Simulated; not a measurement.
Reaction (substitution at a C–C bond): `N=CC1(F)C[SiH2]1` + H–F → `FC1(F)C[SiH2]1` + `C=N`

Gas-phase electronic energies from the program, PBE0-D4/def2-TZVP geometries. CBS: MP2 limit from def2 TZ/QZ plus the TZ coupled-cluster correction, frozen cores. This one scheme is used for every species. DFT in def2-TZVPP. B3LYP here is the variant with VWN-RPA as its local correlation; programs differ in this. One conformer a species, not always the lowest.

```json
{"level": "PBE0-D4", "ΔE (kJ/mol)": "67.5"}
{"level": "B3LYP-D4", "ΔE (kJ/mol)": "60.6"}
{"level": "PBE", "ΔE (kJ/mol)": "58.5"}
{"level": "r2SCAN", "ΔE (kJ/mol)": "62.0"}
{"level": "SCS-MP2/def2-TZVPP", "ΔE (kJ/mol)": "70.2"}
{"level": "CCSD(T)/def2-TZVPP", "ΔE (kJ/mol)": "67.8"}
{"level": "SCS-MP2/def2-QZVPP", "ΔE (kJ/mol)": "72.7"}
{"level": "MP2/CBS(def2)", "ΔE (kJ/mol)": "86.3"}
```

Question: What does CCSD(T)/CBS give? (An estimate is asked.)

Answer: the program gave: +72.0 kJ/mol. The listed levels differ from it by -4.5, -11.4, -13.5, -10.0, -1.8, -4.2, 0.7, 14.3 kJ/mol.

Largest T1 diagnostic among the species: 0.013.

The D4 term adds +10.0 kJ/mol with B3LYP and +5.7 kJ/mol with PBE0; it sums over pairs of atoms, weighted by their polarisabilities, and B3LYP, whose exchange is more repulsive, gets the larger term. In def2-TZVPP, CCSD(T) changes the Hartree–Fock value by +25.9 kJ/mol (the triples alone add +3.6 kJ/mol) and MP2 changes it by +40.2 kJ/mol.

CCSD(T)/CBS has its own doubt, a few kJ/mol and more with outer-core shells, so smaller differences from it don't rank the levels.

Wall-clock times of runs on species here (2 to 12 atoms): PBE0-D4/def2-TZVPP single point (4 runs), 0.15 to 4.2 s each on 2 to 4 threads; PBE0-D4/def2-TZVP vibrational analysis (3 runs), 1.2 s to 3.2 min each on 2 threads; PBE0-D4/def2-TZVP relaxation (4 runs), 0.76 to 39 s each on 2 to 4 threads; CCSD(T)/def2-TZVPP single point (4 runs), 0.25 s to 4.2 min each on 2 to 4 threads. The processor was Arm Neoverse V2 (where recorded). Some hosts were shared, so the times are rough. The program was a development build.
